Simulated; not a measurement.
Gas-phase electronic energies from the program, PBE0-D4/def2-TZVP geometries. CCSD(T)/CBS adds triple-zeta CCSD(T) − MP2 to the extrapolated MP2 energy (def2 sets, frozen cores). This one scheme is used for every species, atoms too. Functionals use def2-TZVPP. Open shells (•) are unrestricted, without spin–orbit coupling. Spin–orbit coupling would lower the free atoms: a little for C, F, Si; clearly for Se. For Se outer-core shells are correlated without core-valence functions, so the limit isn't a true one: a few kJ/mol of doubt a bond, and 10 to 20 or more in all where bonds break to atoms. Scalar relativity is left out up to krypton. Each species was taken in one conformer, which may not be the lowest.

`FC1([SeH])C[SiH2]1` → 2 C• + F• + 5 H• + Se• + Si•  (atomization)

CCSD(T)/CBS gives +35.21 eV.

Another level gave +35.01 eV. Which?
A. BLYP-D4/def2-TZVPP
B. r2SCAN0-D4/def2-TZVPP
C. CAM-B3LYP-D4/def2-TZVPP
D. LC-ωPBE/def2-TZVPP

D. LC-ωPBE 35.01, r2SCAN0-D4 34.73, BLYP-D4 35.08, CAM-B3LYP-D4 35.19 eV.

Largest T1 diagnostic among the species: 0.012.

In def2-TZVPP, CCSD(T) changes the Hartree–Fock value by +9.69 eV (the triples alone add +0.67 eV) and MP2 changes it by +10.35 eV; breaking electron pairs costs correlation energy, which Hartree–Fock lacks. Leaving LDA and LC-ωPBE aside and taking each functional with its dispersion term where it has one, the values, not all of them listed here, spread over 2.27 eV, from BHLYP-D4 to PBE-D4. LDA lies +5.28 eV from PBE without D4, its usual overbinding.

For atomizations the MP2-based limit and the directly extrapolated one differ by several kJ/mol either way, and by 10 to 25 for some Ge, Se and Sn compounds, so smaller differences from it don't rank the levels.

Wall-clock times of runs on species here (10 atoms): BLYP-D4/def2-TZVPP single point, 2.7 s; LC-wPBE/def2-TZVPP single point, 3.3 s; BHLYP-D4/def2-TZVPP single point, 4.5 s; B3LYP-D4/def2-TZVPP single point, 6.5 s; PBE0-D4/def2-TZVP relaxation, 37 s; CCSD(T)/def2-TZVPP single point, 4.7 min. They ran on 4 threads of Arm Neoverse V1 (where recorded). Some hosts were shared with other jobs. The program was a development build.
